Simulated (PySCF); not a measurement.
Level of theory: PBE0-D4/def2-TZVP (PySCF 2.14.0).

```python
import json, numpy as np
from pyscf import gto, dft
from fastk import lowrank_exchange
atoms = """
C      1.800451    -0.202908    -0.122284
Ga    -0.015506     0.376505     0.312470
C     -1.780631    -0.253146    -0.244621
Cl    -0.087878     2.064025     1.680158
H      2.285015     0.562926    -0.733841
H      2.384723    -0.307747     0.793933
H      1.811812    -1.146437    -0.669785
H     -2.356145     0.581816    -0.649847
H     -2.322217    -0.630385     0.626474
H     -1.719624    -1.044648    -0.992658
"""
def scf(charge, spin, dm0=None):
    mol = gto.M(atom=atoms, basis='def2-tzvp', ecp={}, charge=charge, spin=spin, verbose=4, max_memory=5040)
    mf = dft.KS(mol, xc='pbe0').density_fit(auxbasis="def2-universal-jkfit")
    mf.disp = 'd4'
    mf.grids.level = 3
    mf.conv_tol = 1e-8
    mf.max_cycle = 60
    mf.kernel(dm0)
    if not mf.converged:
        mf = mf.newton().run(mf.mo_coeff, mf.mo_occ).undo_soscf()
    return mf
mf = scf(0, 0)
lowrank_exchange(mf)  # same exchange matrices as the stock routine, built faster for response steps
e, occ = np.ravel(mf.mo_energy), np.ravel(mf.mo_occ)
ev = 27.211386245988
occupied, empty = np.sort(e[occ > 0]) * ev, np.sort(e[occ == 0]) * ev
print("highest occupied levels (eV):", np.round(occupied[-6:], 3))
print("lowest empty levels (eV):", np.round(empty[:6], 3))
res = dict(converged=bool(mf.converged), energy=mf.e_tot, dispersion=float(mf.get_dispersion()) if mf.do_disp() else 0.0, nlc=bool(mf.do_nlc()), nao=mf.mol.nao, cycles=mf.cycles,
           occupied=occupied[-8:].tolist(), empty=empty[:8].tolist(), dipole=mf.dip_moment().tolist(), s2=float(mf.spin_square()[0]),
           mulliken=mf.mulliken_pop(verbose=3)[1].tolist(), meta_lowdin=mf.mulliken_meta(verbose=3)[1].tolist())
mf.grids = dft.gen_grid.Grids(mf.mol).set(level=1).build()  # coarser grid for the response steps
for singlet, n in ((True, 6), (False, 3)):
    td = mf.TDA(); td.singlet = singlet; td.nstates = n; td.conv_tol = 1e-4; td.kernel(); td.analyze(verbose=3)
    res["singlets" if singlet else "triplets"] = dict(e=(td.e * ev).tolist(), converged=np.ravel(td.converged).tolist(), f=td.oscillator_strength().tolist() if singlet else None)
json.dump(res, open("result.json", "w"))
```

Output (fastk is a local helper that only speeds up exchange builds; the second block of atomic charges is the meta-Löwdin one):

```
nuclear repulsion = 343.188397882505
number of shells = 75
number of NR pGTOs = 303
number of NR cGTOs = 183
basis = def2-tzvp
ecp = {}

******** <class 'pyscf.df.df_jk.DFRKS'> ********
method = DFRKS
initial guess = minao
damping factor = 0
level_shift factor = 0
DIIS = <class 'pyscf.scf.diis.CDIIS'>
diis_start_cycle = 1
diis_space = 8
diis_damp = 0
SCF conv_tol = 1e-08
SCF conv_tol_grad = None
SCF max_cycles = 60
direct_scf = False
XC library pyscf.dft.libxc version 7.1.2
    S. Lehtola, C. Steigemann, M. J. T. Oliveira, and M. A. L. Marques,  SoftwareX 7, 1–5 (2018)
XC functionals = pbe0
    C. Adamo and V. Barone,  J. Chem. Phys. 110, 6158 (1999)
    M. Ernzerhof and G. E. Scuseria,  J. Chem. Phys. 110, 5029 (1999)
radial grids:
    Treutler-Ahlrichs [JCP 102, 346 (1995); DOI:10.1063/1.469408] (M4) radial grids

becke partition: Becke, JCP 88, 2547 (1988); DOI:10.1063/1.454033
grids dens level: 3
symmetrized grids: False
small_rho_cutoff = 0
Initial guess from minao.
tot grids = 126872
******** <class 'pyscf.df.df.DF'> ********
auxbasis = def2-universal-jkfit
Calc dispersion correction with DFTD4.
Parameters: xc=pbe0, atm=True
init E= -2463.97447929656
  HOMO = -0.323257836490768  LUMO = -0.0530683417792564  gap/eV = 7.35223
cycle= 1 E= -2464.38642676981  delta_E= -0.412  |g|= 0.87  |ddm|= 2.31
  HOMO = -0.238765364481818  LUMO = -0.0457274384644251  gap/eV = 5.25283
cycle= 2 E= -2464.32086020788  delta_E= 0.0656  |g|= 1.18  |ddm|= 1.24
  HOMO = -0.279666603445754  LUMO = -0.0291530344812649  gap/eV = 6.81682
cycle= 3 E= -2464.4917497715  delta_E= -0.171  |g|= 0.0579  |ddm|= 0.694
  HOMO = -0.290194062116164  LUMO = -0.0342257083842483  gap/eV = 6.96525
cycle= 4 E= -2464.49230707886  delta_E= -0.000557  |g|= 0.0268  |ddm|= 0.0629
  HOMO = -0.287754608949729  LUMO = -0.032620635703541  gap/eV = 6.94255
cycle= 5 E= -2464.49244992626  delta_E= -0.000143  |g|= 0.00398  |ddm|= 0.02
  HOMO = -0.287497406899689  LUMO = -0.0324749905173896  gap/eV = 6.93951
cycle= 6 E= -2464.49245367396  delta_E= -3.75e-06  |g|= 0.00192  |ddm|= 0.0061
  HOMO = -0.287584558835377  LUMO = -0.0324853083820393  gap/eV = 6.94160
cycle= 7 E= -2464.49245440847  delta_E= -7.35e-07  |g|= 0.000177  |ddm|= 0.00176
  HOMO = -0.287592705243565  LUMO = -0.0325072110088946  gap/eV = 6.94123
cycle= 8 E= -2464.49245441504  delta_E= -6.57e-09  |g|= 8.08e-05  |ddm|= 0.000218
  HOMO = -0.287591614923901  LUMO = -0.0324934457186359  gap/eV = 6.94157
Extra cycle  E= -2464.49245441439  delta_E= 6.46e-10  |g|= 9.95e-05  |ddm|= 0.000153
converged SCF energy = -2464.49245441439
highest occupied levels (eV): [-11.401 -11.306  -9.009  -8.977  -8.705  -7.826]
lowest empty levels (eV): [-0.884  0.16   1.579  1.731  2.645  2.895]
Calc dispersion correction with DFTD4.
Parameters: xc=pbe0, atm=True
Dipole moment(X, Y, Z, Debye):  0.09400, -2.18688, -1.77812
 ** Mulliken atomic charges  **
charge of    0C =     -0.55873
charge of    1Ga =      0.54964
charge of    2C =     -0.55878
charge of    3Cl =     -0.34319
charge of    4H =      0.15310
charge of    5H =      0.15686
charge of    6H =      0.14561
charge of    7H =      0.15593
charge of    8H =      0.15403
charge of    9H =      0.14553
 ** Mulliken atomic charges  **
charge of    0C =     -0.58986
charge of    1Ga =      0.69605
charge of    2C =     -0.58994
charge of    3Cl =     -0.34531
charge of    4H =      0.14145
charge of    5H =      0.14169
charge of    6H =      0.13138
charge of    7H =      0.14174
charge of    8H =      0.14160
charge of    9H =      0.13119
tot grids = 38928

******** <class 'pyscf.tdscf.rks.TDA'> for <class 'pyscf.df.df_jk.DFRKS'> ********
nstates = 6 singlet
deg_eia_thresh = 1.000e-03
wfnsym = None
conv_tol = 0.0001
eigh lindep = 1e-12
eigh level_shift = 0
eigh max_cycle = 100

Excitation energies (eV)
[5.4764639  6.66217681 6.72018934 6.77586918 7.01858906 7.61545797]

** Singlet excitation energies and oscillator strengths **
Excited State   1:      5.47646 eV    226.39 nm  f=0.0000
Excited State   2:      6.66218 eV    186.10 nm  f=0.0000
Excited State   3:      6.72019 eV    184.50 nm  f=0.0051
Excited State   4:      6.77587 eV    182.98 nm  f=0.0303
Excited State   5:      7.01859 eV    176.65 nm  f=0.2560
Excited State   6:      7.61546 eV    162.81 nm  f=0.0277

******** <class 'pyscf.tdscf.rks.TDA'> for <class 'pyscf.df.df_jk.DFRKS'> ********
nstates = 3 triplet
deg_eia_thresh = 1.000e-03
wfnsym = None
conv_tol = 0.0001
eigh lindep = 1e-12
eigh level_shift = 0
eigh max_cycle = 100

Excitation energies (eV)
[5.21450384 6.11504924 6.17236504]

** Triplet excitation energies and oscillator strengths **
Excited State   1:      5.21450 eV    237.77 nm  f=0.0000
Excited State   2:      6.11505 eV    202.75 nm  f=0.0000
Excited State   3:      6.17237 eV    200.87 nm  f=0.0000
```

Cost: very roughly 110 core-seconds.
